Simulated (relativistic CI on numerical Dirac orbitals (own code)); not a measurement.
# Slater and spin-orbit integrals, Rn35+

Calculated at this level of theory: Dirac-Coulomb-Breit CI, KLI orbitals optimised for each configuration, QED by a radiative potential, unscaled Slater integrals (own radial code, finite nucleus).

Slater integrals F^k, G^k are unscaled and averaged over j, outside the closed core [Ar] 3d10 4p6 4d10; ζ comes from projecting the Hamiltonian with its Breit term on Σ l·s of the shell.

- 4s²4f⁵: F^2(4f,4f) = 303430, F^4(4f,4f) = 198140, F^6(4f,4f) = 145010, ζ(4f) = 20805 cm⁻¹; <r>(4f) = 0.347, <r^2>(4f) = 0.1376 (bohr units).
- 4s²4f⁴5s: F^2(4f,4f) = 305980, F^4(4f,4f) = 199900, F^6(4f,4f) = 146330, ζ(4f) = 21208, G^3(4f,5s) = 40383 cm⁻¹; <r>(4f) = 0.3445, <r^2>(4f) = 0.1356, <r>(5s) = 0.624, <r^2>(5s) = 0.4344 (bohr units).
- 4s²4f⁴5p: F^2(4f,4f) = 306140, F^4(4f,4f) = 200020, F^6(4f,4f) = 146430, ζ(4f) = 21250, F^2(4f,5p) = 123590, G^2(4f,5p) = 35732, G^4(4f,5p) = 34470, ζ(5p) = 340930 cm⁻¹; <r>(4f) = 0.3444, <r^2>(4f) = 0.1355, <r>(5p) = 0.6591, <r^2>(5p) = 0.4866 (bohr units).

Averages of the first 8 configurations, taken without configuration mixing, which lowers the lowest level and can move excited configurations by several eV; other configurations of the list can lie among them:

```json
{"Configuration": "4s²4f⁵", "Parity": "odd", "States": "2002", "Average energy above the lowest level (eV)": "35.6"}
{"Configuration": "4s²4f⁴5s", "Parity": "even", "States": "2002", "Average energy above the lowest level (eV)": "280.6"}
{"Configuration": "4s²4f⁴5p", "Parity": "odd", "States": "6006", "Average energy above the lowest level (eV)": "384.9"}
{"Configuration": "4s²4f³5s²", "Parity": "odd", "States": "364", "Average energy above the lowest level (eV)": "539.1"}
{"Configuration": "4s²4f³5s5p", "Parity": "even", "States": "4368", "Average energy above the lowest level (eV)": "639.8"}
{"Configuration": "4s4f⁶", "Parity": "even", "States": "6006", "Average energy above the lowest level (eV)": "912.4"}
{"Configuration": "4s²4f³5p²", "Parity": "odd", "States": "5460", "Average energy above the lowest level (eV)": "747.7"}
{"Configuration": "4s²4f⁴6s", "Parity": "even", "States": "2002", "Average energy above the lowest level (eV)": "727.7"}
```

Run time: the calculation behind this needed 1.2 s (wall time) on one thread (processor not recorded).
